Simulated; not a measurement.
Program: an electronic-structure code.

Input:

```yaml
crystal:
  periodic: [false, false, false]
  atoms:
    - { symbol: Ga, position_ang: [0.0, 0.0, 0.0] }
    - { symbol: "N", position_ang: [0.0, 0.0, 2.28] }
    - { symbol: H, position_ang: [-0.877, -0.2713, 2.81] }
    - { symbol: H, position_ang: [0.877, 0.2713, 2.81] }
    - { symbol: O, position_ang: [1.5501, 0.0, -0.895] }
    - { symbol: H, position_ang: [1.85, -0.9519, -1.0499] }
    - { symbol: "N", position_ang: [-1.6714, 0.0, -0.965] }
    - { symbol: H, position_ang: [-2.3403, -0.8164, -0.8664] }
    - { symbol: H, position_ang: [-1.9204, 0.8164, -1.5936] }
    - { symbol: Br, position_ang: [-0.7914, 2.4569, 0.8577] }
    - { symbol: H, position_ang: [-0.3938, 1.2224, 2.0855] }
basis:
  gaussian: { orbitals: def2-SVP }
hamiltonian:
  xc: hf
neb:
  order_check: false
  images: 9
  f_tol: 0.03
  max_iterations: 8
  final_atoms:
    - { symbol: Ga, position_ang: [0.0, 0.0, 0.0] }
    - { symbol: "N", position_ang: [0.0, 0.0, 2.28] }
    - { symbol: H, position_ang: [-0.877, -0.2713, 2.81] }
    - { symbol: H, position_ang: [0.877, 0.2713, 2.81] }
    - { symbol: O, position_ang: [1.5501, 0.0, -0.895] }
    - { symbol: H, position_ang: [1.85, -0.9519, -1.0499] }
    - { symbol: "N", position_ang: [-1.6714, 0.0, -0.965] }
    - { symbol: H, position_ang: [-2.3403, -0.8164, -0.8664] }
    - { symbol: H, position_ang: [-1.9204, 0.8164, -1.5936] }
    - { symbol: Br, position_ang: [-0.7914, 2.4569, 0.8577] }
    - { symbol: H, position_ang: [-0.3938, 1.2224, 2.0855] }
  initial_path: idpp
  optimiser: bfgs
```

Launched with:

```bash
$ dft run input.yaml --threads 4 --pin off --max-ram 5120MiB --backend cpu --events-out ev --progress --plain --runs-dir out
```

Question: What happens when this is run?

Answer: The program refused the input.

```
Error: YAML parse error: error: line 37 column 14: unknown variant `bfgs`, expected one of quadratic_models, fire, lbfgs
  --> <input>:37:14
   |
35 |     - { symbol: H, position_ang: [-0.3938, 1.2224, 2.0855] }
36 |   initial_path: idpp
37 |   optimiser: bfgs
   |              ^ unknown variant `bfgs`, expected one of quadratic_models, fire, lbfgs
```

The run behind this (11 atoms in its input) lasted 0.02 s of wall time on 4 threads of AMD EPYC 9R45 (Zen 5). The host was shared, so the time is rough. The program was a development build.
